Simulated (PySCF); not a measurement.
## Two-component Hartree-Fock for At³⁺ (astatine, charge +3)

Start: [Xe] 4f14 5d10 6s2 6p2; 6p1/2 filled at m_j = -1/2, +1/2. Calculated with PySCF 2.14 in x2c-TZVPPall-2c: generalised Hartree-Fock with the X2C-1e Hamiltonian and a Gaussian nucleus; one run each with spin-orbit coupling (SO) switched off, then screened by Boettger's factors.

```tsv
spinor shell	electrons	ε, spin-free (eV)	ε, screened SO (eV)	weight of nominal j (screened SO)	rms radius, screened SO (bohr)
1s1/2	2	-96319.7	-96270.4	1.000	0.0172
2s1/2	2	-17652.4	-17636.1	1.000	0.0694
2p1/2	2	-15045.1	-16935.8	1.000	0.0585
2p3/2	4	-15045.1	-14331.5	1.000	0.0672
3s1/2	2	-4406.7	-4400.6	1.000	0.177
3p1/2	2	-3656.4	-4084.6	1.000	0.169
3p3/2	4	-3656.4	-3489.8	1.000	0.186
3d3/2	4	-2909.6	-2981.2	1.000	0.163
3d5/2	6	-2909.6	-2856.5	1.000	0.167
4s1/2	2	-1102.7	-1100.0	1.000	0.386
4p1/2	2	-852.88	-960.38	1.000	0.388
4p3/2	4	-852.88	-809.62	1.000	0.423
4d3/2	4	-567.40	-583.06	1.000	0.429
4d5/2	6	-567.40	-554.15	1.000	0.440
4f5/2	6	-254.10	-256.08	1.000	0.452
4f7/2	8	-254.10	-249.55	1.000	0.455
5s1/2	2	-243.03	-241.63	1.000	0.842
5p1/2	2	-168.33	-189.51	1.000	0.896
5p3/2	4	-168.33	-158.57	1.000	0.980
5d3/2	4	-79.719	-81.384	1.000	1.17
5d5/2	6	-79.719	-76.802	1.000	1.20
6s1/2	2	-51.891	-51.388	1.000	1.99
6p1/2	2	-37.493	-38.999	1.000	2.27
```

```csv
quantity,spin-free,screened SO
E (hartree),-22847.38106,-22896.00740
M_J,0,0
⟨J²⟩,2.006,0.000
⟨L²⟩,2.003,1.528
⟨S²⟩,2.003,1.528
```

Breit and QED terms are absent; they matter most for the inner s and p1/2 levels.

Densities and radii are taken from the X2C orbitals without a picture-change correction, which distorts them close to the nucleus.

Without spin-orbit coupling the j labels of p, d and f shells carry no meaning; the spin-free column gives the mean over the occupied spinors of each nl shell.

Of two timed runs behind this, the shorter took 5.7 s of wall time and the longer 13 s, on one thread of Intel Xeon Platinum 8488C. The hosts were shared, so the times are rough. Work shared with other runs, such as the integrals, isn't counted.
